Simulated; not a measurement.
CH3BBrClO, closed shell: at the end structure of a reaction step.

in.yaml

```yaml
crystal:
  periodic: [false, false, false]
  atoms:
    - {symbol: B, position_ang: [-1.098994, -0.336765, -0.032382]}
    - {symbol: Br, position_ang: [2.542022, -0.641172, 1.591759]}
    - {symbol: O, position_ang: [-1.591836, 0.410135, -1.005965]}
    - {symbol: C, position_ang: [-0.127259, 0.612172, -0.699450]}
    - {symbol: H, position_ang: [1.309698, -0.412319, 0.907731]}
    - {symbol: Cl, position_ang: [-1.627238, -1.539904, 1.064578]}
    - {symbol: H, position_ang: [0.080164, 1.602791, -0.305675]}
    - {symbol: H, position_ang: [0.513543, 0.305061, -1.520696]}
basis:
  gaussian: {orbitals: def2-TZVPP}
correlation: {method: ccsd_t}
```

Run by:

```bash
dft run in.yaml --threads 8 --pin off --events-out ev --progress --plain --max-ram 19148MiB
```

What the program printed:

```
Functional definition: HF
  name "HF"
  cite "Fock, Z. Phys. 61, 126 (1930) doi:10.1007/BF01340294"
  parent pbe
  exchange = exact_x
  correlation = 0
1393 factors; integrals over basis functions are off by at most 9.9e-4 eV
mean field evaluation 1: about -86288.8916 eV, gradient 3.5e1 eV
mean field evaluation 2: about -86289.1333 eV, gradient 3.5e1 eV
mean field evaluation 4: about -86291.9902 eV, gradient 4.1e0 eV
mean field evaluation 8: about -86292.0501 eV, gradient 2.8e-1 eV
mean field evaluation 16: about -86288.8914 eV, gradient 3.5e1 eV
mean field -86292.05048766 eV, -3171.1743645690 hartree, gradient 2.7e-6 eV, S^2 0.000000; 0 other end points of the search recorded, 0 dependent functions left out
17 core orbitals not correlated: weight in the atoms' cores, before any rotation towards them, 1.000 or more for the frozen orbitals, at most 0.000 for the correlated occupied ones
reference -86292.05048766 eV, -3171.1743645690 hartree; 20, 20 occupied and 188, 188 virtual orbitals, 1393 factors
second order -26.51043562 eV of doubles, -0.00000000 eV of singles
cycle   1  -26.68645367 eV  change   -1.8e-1 eV  update   1.1e-1
cycle   2  -27.30485787 eV  change   -6.2e-1 eV  update   3.3e-2
cycle   3  -27.45062223 eV  change   -1.5e-1 eV  update   1.8e-2
cycle   4  -27.43315942 eV  change    1.7e-2 eV  update   4.8e-3
cycle   5  -27.43212745 eV  change    1.0e-3 eV  update   2.4e-3
cycle   6  -27.43341252 eV  change   -1.3e-3 eV  update   8.3e-4
cycle   7  -27.43294536 eV  change    4.7e-4 eV  update   3.2e-4
cycle   8  -27.43291103 eV  change    3.4e-5 eV  update   1.1e-4
cycle   9  -27.43298973 eV  change   -7.9e-5 eV  update   3.9e-5
cycle  10  -27.43298237 eV  change    7.4e-6 eV  update   1.5e-5
perturbative correction -1.11783520 eV, -0.0410796859 hartree
Total energy: -86320.60130523 eV, -3172.2235877623 hartree
```

Time: 21 s of wall clock on 8 CPU threads of an Intel Xeon 6975P-C; the host was shared. Peak host memory: 4 GiB.
